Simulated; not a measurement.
Start from `BN([SiH2]C)[SiH](C)C` and change one atom or group to get `BN([SiH3])[SiH2]C`.

PBE0-D4/def2-TZVP geometries, multiplicity 1. Each molecule was computed in one conformer, which needn't be the lowest.

```
                                          property  `BN([SiH2]C)[SiH](C)C`
           HOMO–LUMO gap (ωB97M-V/def2-TZVPP) / eV                   11.67
             LUMO energy (ωB97M-V/def2-TZVPP) / eV                    1.45
             HOMO energy (ωB97M-V/def2-TZVPP) / eV                  -10.22
size of the dipole moment (ωB97M-V/def2-TZVPP) / D                    1.71
                 LUMO energy (PBE/def2-TZVPP) / eV                   -1.30
              HOMO–LUMO gap (PBE0/def2-TZVPP) / eV                    7.63
```

(1) What does the change do to each property? (An estimate is asked.)

## Answers

(1) The program gave:
```json
{"property": "HOMO–LUMO gap (ωB97M-V/def2-TZVPP) / eV", "`BN([SiH3])[SiH2]C`": "11.79", "shift": "0.12"}
{"property": "LUMO energy (ωB97M-V/def2-TZVPP) / eV", "`BN([SiH3])[SiH2]C`": "1.28", "shift": "-0.17"}
{"property": "HOMO energy (ωB97M-V/def2-TZVPP) / eV", "`BN([SiH3])[SiH2]C`": "-10.51", "shift": "-0.29"}
{"property": "size of the dipole moment (ωB97M-V/def2-TZVPP) / D", "`BN([SiH3])[SiH2]C`": "1.12", "shift": "-0.59"}
{"property": "LUMO energy (PBE/def2-TZVPP) / eV", "`BN([SiH3])[SiH2]C`": "-1.50", "shift": "-0.20"}
{"property": "HOMO–LUMO gap (PBE0/def2-TZVPP) / eV", "`BN([SiH3])[SiH2]C`": "7.72", "shift": "0.09"}
```

With PBE0 the HOMO falls by 0.30 eV and the LUMO falls by 0.20 eV, so the gap widens by about 0.10 eV. PBE moves the HOMO by -0.30 eV and ωB97M-V by -0.29 eV. Dipoles are sizes alone; their direction can turn.

Positive LUMOs are unbound, so they and the gaps depend on the basis.

Wall times of runs on species here (15 to 21 atoms): PBE0-D4/def2-TZVPP single point (2 runs), 3 to 9 s each on one NVIDIA H100 GPU, with 2 to 4 threads; B97M-V/def2-TZVPP single point (2 runs), 3.6 to 9 s each on one NVIDIA H100 GPU, with 2 to 4 threads; PBE0-D4/def2-TZVP relaxation (2 runs), 17 to 52 s each on one NVIDIA H100 GPU, with 2 to 4 threads; PBE0-D4/def2-TZVP vibrational analysis, 90 s on one NVIDIA H100 GPU, with 2 threads. The processor was AMD EPYC 7R13. The hosts and some GPUs were shared, and the program was a development build.
